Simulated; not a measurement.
Species: Np29+. Configuration: [Kr] 4d10 4f14 5s2 5p2.

All-electron calculation, Dirac Kohn-Sham, PBE, spin-unpolarised, spherical densities, point nucleus; open shells are shared between the two j in proportion to 2j + 1. Program: a radial shooting solver on a logarithmic mesh with Libxc functionals.

Energy parts (eV):
| part | energy |
|---|---|
| total | -775961.49 |
| kinetic | 960186.60 |
| electron-nucleus | -1958423.20 |
| Hartree | 234707.11 |
| exchange-correlation | -12432.00 |

Orbitals (lengths in bohr, moments of r in powers of bohr; <r^-3> diverges for s and p1/2; r(max) is where P^2 peaks):
orbital      occ.  eigenvalue (eV)  <1/r>       <r^4>    r(max)  <r^-3>
1s1/2           2        -119766.4  125.6   1.843e-07  0.007950       -
2s1/2           2        -23120.48  31.80  0.00002486   0.04770       -
2p1/2           2        -22326.89  31.66  0.00001419   0.03396       -
2p3/2           4        -18281.93  23.08  0.00002729   0.04302   36780
3s1/2           2        -6446.202  11.56   0.0008803    0.1346       -
3p1/2           2        -6087.362  11.45   0.0007454    0.1246       -
3p3/2           4        -5149.909  9.175    0.001199    0.1425    9194
3d3/2           4        -4588.181  9.080   0.0007544    0.1095    1640
3d5/2           6        -4398.830  8.627   0.0008638    0.1142    1254
4s1/2           2        -2220.301  4.988     0.01728    0.2987       -
4p1/2           2        -2057.889  4.875     0.01746    0.2944       -
4p3/2           4        -1807.623  4.100     0.02643    0.3286    2494
4d3/2           4        -1550.584  3.932     0.02681    0.3155   421.3
4d5/2           6        -1504.035  3.776     0.02994    0.3251   314.3
4f5/2           6        -1166.553  3.538     0.02826    0.2740   79.70
4f7/2           8        -1153.935  3.480     0.02970    0.2781   74.64
5s1/2           2        -1028.251  2.417      0.2270    0.5966       -
5p1/2    0.666667        -959.3776  2.335      0.2509    0.6076       -
5p3/2     1.33333        -882.1400  2.070      0.3455    0.6645   795.0
5d3/2           0        -774.7929  1.943      0.4201    0.6889   129.7
5d5/2           0        -760.4740  1.892      0.4540    0.7044   97.93
6s1/2           0        -601.0996  1.434       1.688     1.043       -

The highest occupied level is 5p3/2 at -882.14 eV. The density falls to 0.001 e/bohr^3 at r = 1.41 bohr.

The run behind this took 0.3 s on one thread (processor not recorded).
